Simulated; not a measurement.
Reaction (cleavage of the Si–B bond): `B[SiH](C)BF` + NH₃ → `C[SiH](N)BF` + BH₃

Program: an electronic-structure code. Geometries: PBE0-D4/def2-TZVP. ΔE: electronic, gas phase. CCSD(T)/CBS is the MP2 limit (def2-TZVPP, def2-QZVPP) plus CCSD(T) − MP2 in def2-TZVPP, frozen cores. This one scheme is used for every species. Functionals use def2-TZVPP. B3LYP here is the variant with VWN-RPA as its local correlation; programs differ in this. Each species was taken in one conformer, which may not be the lowest.

Q: Is it downhill or uphill in electronic energy at CCSD(T)/CBS, and by how much? (Best estimate.)

A: the program gave: Downhill: ΔE = -0.56 eV.

Q: What do these levels give: PBE-D4, PBE, r2SCAN, B3LYP, CCSD(T)/def2-TZVPP, CCSD/CBS(def2)? (An estimate is asked.)

A: The calculation gave: PBE-D4 -0.33, PBE -0.32, r2SCAN -0.46, B3LYP -0.55, CCSD(T)/def2-TZVPP -0.55, CCSD/CBS(def2) -0.59 eV.

Largest T1 diagnostic among the species: 0.014.

In def2-TZVPP, CCSD(T) changes the Hartree–Fock value by +0.24 eV (the triples alone add +0.03 eV) and MP2 changes it by +0.15 eV. From PBE to PBE0 (25 % exact exchange), in def2-TZVPP and without D4, ΔE moves by −0.10 eV.

Wall-clock times of runs on species here (4 to 12 atoms): PBE0-D4/def2-TZVPP single point (4 runs), 0.45 to 3.4 s each; CCSD(T)/def2-TZVPP single point (4 runs), 0.85 s to 3.6 min each. They ran on 2 to 4 threads of AMD EPYC 7R13 or Arm Neoverse V1 (where recorded). Some hosts were shared with other jobs. The program was a development build.
